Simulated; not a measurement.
PBE against PBE0 for Zn(Et)(OH), multiplicity 1. Each level is taken at its own relaxed geometries (where no basis is named, def2-TZVP; DFT functionals carry a dispersion term only where D3 is named).

The structure compared is the lowest at PBE0 among those that both levels reach and that pass the checks made (modes over 15 cm⁻¹, clear bonding, no singlet with degenerate open orbitals and, where defined, T1 under 0.022 for singlets or 0.03 for open shells and <S²> within 0.1 of the pure value). Its geometry at PBE0:

```xyz
10

Zn     1.3137    -0.5788    -0.1690
C     -0.6003    -0.5535     0.1136
C     -1.2237     0.8308     0.2801
H     -0.8031    -1.1696     0.9959
H     -1.0628    -1.0791    -0.7281
H     -1.0679     1.4592    -0.6005
H     -0.8057     1.3687     1.1347
H     -2.3052     0.7653     0.4399
O      3.0890    -0.6452    -0.3107
H      3.4661    -0.3979    -1.1559
```
Charge 0, spin multiplicity 1.

| quantity | PBE | PBE0 | PBE − PBE0 |
|---|---|---|---|
| mean C–C bond (Å) | 1.535 | 1.527 | +0.008 |
| mean C–H bond (Å) | 1.101 | 1.094 | +0.007 |
| mean C–Zn bond (Å) | 1.940 | 1.935 | +0.005 |
| mean O–H bond (Å) | 0.971 | 0.958 | +0.013 |
| mean O–Zn bond (Å) | 1.798 | 1.782 | +0.015 |
| highest mode (cm⁻¹) | 3740 | 3918 | -177 |
| harmonic zero-point energy (kcal/mol) | 47.06 | 48.47 | -1.41 |

The ab initio and DFT runs are restricted. Only some starts were tried; other isomers or loose complexes may lie lower. Modes are matched by rank, not by symmetry. 

PBE0 is itself an approximate functional, so these are differences between two approximations. Differences are taken before rounding.
Like structures have the same bonds, angles within 12° and torsions within 30°; open shells and d-metal species must also agree within 0.045 Å and 12 % in the top mode, and such a diatomic may not be both longer by over 0.015 Å and stiffer by over 3 % at one level, to screen out the grossest mismatches of electronic state.
Bonds are judged by distance (1.2 times the sum of covalent radii, 1.32 for bridging hydrogen, 1.5 where pieces are held stiffly; atoms across a flat four-ring of two O, N, S or halogen bridges, and doubly bridged s-block atoms, are not joined).
